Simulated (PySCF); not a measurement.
trans-Zr(NCMe)2F4, C4H6F4N2Zr (singlet state).
Bonds: Zr1–N2, Zr1–N8, Zr1–F14, Zr1–F15, Zr1–F16, Zr1–F17, N2–C3, C3–C4, N8–C9, C9–C10. Hydrogens: H5, H6, H7 on C4; H11, H12, H13 on C10.

Method: PBE0-D3(BJ)/def2-SVP geometry optimisation, gas phase, def2 core potentials past Kr (PySCF 2.14.0); density fitting, grid level 1; the optimiser is geomeTRIC in internal coordinates, started from a GFN2-xTB structure with every atom displaced at random (about 0.03 Å).

Step 3: E = -19349.8486 eV
```
atom  x, y, z in Å  |  force x, y, z in eV/Å
Zr1     0.1583   -0.0351    0.0030    0.366  -0.173  -0.018
N2      0.1035   -0.0012    2.3837    0.171  -0.008   0.101
C3      0.0104    0.0066    3.5317   -0.023   0.012  -0.131
C4     -0.1121    0.0173    4.9721    0.111  -0.021   0.021
H5      0.3676    0.9231    5.3752    0.022  -0.112   0.009
H6      0.3661   -0.8847    5.3856    0.034   0.116   0.012
H7     -1.1693    0.0166    5.2601   -0.132   0.012  -0.011
N8      0.0905    0.0038   -2.3731   -0.090  -0.006  -0.378
C9     -0.0035    0.0123   -3.5233    0.064   0.026   0.418
C10    -0.1192    0.0311   -4.9637   -0.004  -0.146   0.038
H11    -0.7636   -0.7969   -5.2928    0.014   0.002  -0.008
H12     0.8752   -0.0843   -5.4152    0.036  -0.002  -0.021
H13    -0.5571    0.9809   -5.2876   -0.047   0.131  -0.049
F14     2.0612   -0.0439    0.3967   -0.041  -0.023   0.156
F15    -1.7086   -0.0860    0.5056   -0.343   0.042  -0.010
F16     0.1861    1.8554   -0.4102   -0.099   0.198  -0.080
F17     0.1859   -1.9154   -0.4874   -0.037  -0.047  -0.048
```

Step 4: E = -19349.8643 eV
```
atom  x, y, z in Å  |  force x, y, z in eV/Å
Zr1     0.1312   -0.0363    0.0019   -0.110   0.133  -0.011
N2      0.1010   -0.0054    2.3852   -0.050   0.000  -0.069
C3      0.0226    0.0031    3.5334    0.004   0.010   0.035
C4     -0.0813    0.0151    4.9759   -0.080  -0.020   0.005
H5      0.4044    0.9165    5.3756    0.022  -0.017   0.008
H6      0.4054   -0.8798    5.3891    0.028   0.022   0.008
H7     -1.1414    0.0148    5.2721    0.040   0.007  -0.024
N8      0.0809    0.0065   -2.3757   -0.024  -0.078  -0.062
C9     -0.0006    0.0159   -3.5244    0.022   0.019   0.066
C10    -0.1012    0.0324   -4.9671   -0.044   0.067  -0.025
H11    -0.7404   -0.7964   -5.3038    0.005   0.003   0.001
H12     0.8995   -0.0824   -5.4084   -0.011   0.006   0.003
H13    -0.5382    0.9878   -5.2999    0.045  -0.082   0.028
F14     2.0116   -0.0596    0.4923   -0.043   0.049  -0.006
F15    -1.7696   -0.0732    0.4459    0.202   0.019  -0.012
F16     0.1267    1.8635   -0.4595    0.020  -0.240   0.086
F17     0.1611   -1.9230   -0.4722   -0.028   0.101  -0.033
```

Question: Estimate the geometry and energy of step 5. (The exact step hangs on the optimiser's Hessian estimate; all steps are aligned on step 4, rigid shifts and turns removed.)

Answer: E = -19349.8686 eV, largest force 0.069 eV/Å
```
atom  x, y, z in Å  |  force x, y, z in eV/Å
Zr1     0.1289   -0.0395    0.0019   -0.002   0.038   0.032
N2      0.0956   -0.0060    2.3813   -0.045  -0.019  -0.005
C3      0.0194    0.0033    3.5298    0.029   0.007   0.008
C4     -0.0789    0.0153    4.9728   -0.069  -0.008  -0.002
H5      0.4084    0.9160    5.3720    0.018  -0.010   0.000
H6      0.4095   -0.8786    5.3859    0.023   0.014   0.000
H7     -1.1379    0.0154    5.2703    0.020   0.007  -0.004
N8      0.0781    0.0033   -2.3744   -0.018  -0.005  -0.035
C9     -0.0013    0.0133   -3.5229    0.018   0.011   0.025
C10    -0.0989    0.0286   -4.9658   -0.017   0.009  -0.002
H11    -0.7372   -0.8001   -5.3038    0.003  -0.003   0.002
H12     0.9025   -0.0857   -5.4049   -0.003   0.003   0.001
H13    -0.5344    0.9816   -5.2995    0.012  -0.010   0.005
F14     2.0092   -0.0378    0.4937   -0.014  -0.031  -0.001
F15    -1.7647   -0.0696    0.4474    0.036   0.009   0.018
F16     0.1296    1.8575   -0.4219   -0.009  -0.021  -0.030
F17     0.1437   -1.9177   -0.5017    0.018   0.010  -0.011
```

The energy changes by -0.0043 eV. The first-order estimate −F·Δx gives -0.0099 eV and the mean of the old and new forces, exact on a quadratic surface, -0.0044 eV. The step makes an angle of 69° with the force vector and moves no atom by more than 0.038 Å.

The cost below is that of the whole optimisation. Hardware: an Arm Neoverse V1 with one thread, on a shared host. Cost: 5.4 min of wall time, 0.97 GiB resident at most.
